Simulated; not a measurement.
Geometry (Å), basis def2-TZVPD:
```xyz
6

C     -0.57154     0.14376     0.12078
N      0.73490    -0.28739    -0.23341
H     -0.87699     0.12027     1.22000
H     -1.32438    -0.51033    -0.36254
H     -0.90475     1.19114    -0.18596
H      1.39105     0.34810     0.23767
```

Output of a run of the program:

```
WARN dft: RAYON_NUM_THREADS=1 ignored (pool sized by the plan → 1); use --threads N
Functional definition: LC-wPBE
integrals: 0.02 GiB planned
557 factors; their error is unknown
integrals: 0.05 GiB planned
302 factors; integrals over basis functions are off by at most 1.3e-5 eV
mean field: 0.30 GiB planned
mean field evaluation 1: about -2588.6518 eV, gradient 2.3e1 eV
mean field evaluation 2: about -2588.8329 eV, gradient 2.4e1 eV
mean field evaluation 4: about -2589.9029 eV, gradient 7.4e-1 eV
mean field evaluation 8: about -2589.8860 eV, gradient 5.6e-2 eV
mean field evaluation 16: about -2589.8860 eV, gradient 1.6e-5 eV
mean field -2589.88601815 eV, -95.1765556791 hartree, gradient 1.6e-5 eV, S^2 0.000000; 0 other end points of the search recorded, 0 dependent functions left out
the calculation of the forces begins
reference -2589.88601815 eV, -95.1765556793 hartree; 9, 9 occupied and 101, 101 virtual orbitals, 557 factors
Total energy: -2589.88601815 eV, -95.1765556793 hartree
Atom 0 at    -0.571535     0.143756     0.120781 Å, force    -0.550527     0.169652     0.140090 eV/Å
Atom 1 at     0.734898    -0.287390    -0.233408 Å, force     0.157811     0.365738     0.275454 eV/Å
Atom 2 at    -0.876990     0.120274     1.220003 Å, force     0.232250    -0.061256    -0.311873 eV/Å
Atom 3 at    -1.324375    -0.510327    -0.362545 Å, force     0.070089     0.067360     0.049921 eV/Å
Atom 4 at    -0.904755     1.191144    -0.185955 Å, force     0.238763    -0.312455     0.017929 eV/Å
Atom 5 at     1.391047     0.348101     0.237666 Å, force    -0.148385    -0.229039    -0.171521 eV/Å
Dipole moment:    -0.444328     0.335648     0.264426 e Å
```

Q: Write an input that produces this run.

A: Several could match; the one computed here: 
Input:
```yaml
crystal:
  periodic: [false, false, false]
  atoms:
    - {symbol: C, position_ang: [-0.57153523, 0.14375636, 0.12078110]}
    - {symbol: N, position_ang: [0.73489764, -0.28738991, -0.23340796]}
    - {symbol: H, position_ang: [-0.87698954, 0.12027364, 1.22000294]}
    - {symbol: H, position_ang: [-1.32437512, -0.51032725, -0.36254457]}
    - {symbol: H, position_ang: [-0.90475479, 1.19114357, -0.18595523]}
    - {symbol: H, position_ang: [1.39104735, 0.34810127, 0.23766597]}
basis:
  gaussian:
    orbitals: def2-TZVPD
hamiltonian:
  xc: {name: LC-wPBE}
total_charge: -1
output: {forces: true}
```
